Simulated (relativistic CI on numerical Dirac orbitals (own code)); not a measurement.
Radial parameters of Am⁶⁸⁺

These numbers are calculated, not measured: Dirac-Coulomb-Breit CI, KLI orbitals optimised for each configuration, a model potential for QED, unscaled Slater integrals (own radial code, finite nucleus).

Slater integrals F^k, G^k are unscaled and averaged over j, outside the closed core [Ne]; ζ comes from projecting the Hamiltonian with its Breit term on Σ l·s of the shell.

- 3s²3p⁶3d⁹: ζ(3d) = 710200 cm⁻¹; <r>(3d) = 0.1275, <r^2>(3d) = 0.01887 (bohr units).
- 3s²3p⁵3d¹⁰: ζ(3p) = 5.927e+06 cm⁻¹; <r>(3p) = 0.1396, <r^2>(3p) = 0.02273 (bohr units).
- 3s²3p⁶3d⁸4s: F^2(3d,3d) = 802540, F^4(3d,3d) = 517990, ζ(3d) = 717720, G^2(3d,4s) = 90994 cm⁻¹; <r>(3d) = 0.127, <r^2>(3d) = 0.01871, <r>(4s) = 0.2668, <r^2>(4s) = 0.08043 (bohr units).

Problem. Give the Racah parameters of the d shell in 3s²3p⁶3d⁸4s.

Solution. B = F²/49 − 5F⁴/441 = 10506 cm⁻¹ and C = 35F⁴/441 = 41110 cm⁻¹.

Averages of the first 10 configurations, taken without configuration mixing, which lowers the lowest level and can move excited configurations by several eV; other configurations of the list can lie among them:

```csv
Configuration,Parity,States,Average energy above the lowest level (eV)
3s²3p⁶3d⁹,even,10,88.7
3s²3p⁵3d¹⁰,odd,6,1129.5
3s3p⁶3d¹⁰,even,2,2228.8
3s²3p⁶3d⁸4s,even,90,3136.1
3s²3p⁶3d⁸4p,odd,270,3553.2
3s²3p⁴3d¹⁰4s,even,30,5204.8
3s²3p⁶3d⁸4d,even,450,3947.7
3s²3p⁵3d⁹4s,odd,120,4164.8
3s²3p⁴3d¹⁰4p,odd,90,5622.8
3s²3p⁶3d⁸4f,odd,630,4211.3
```

The calculation behind this took 0.88 s (wall time) on one thread (processor not recorded).
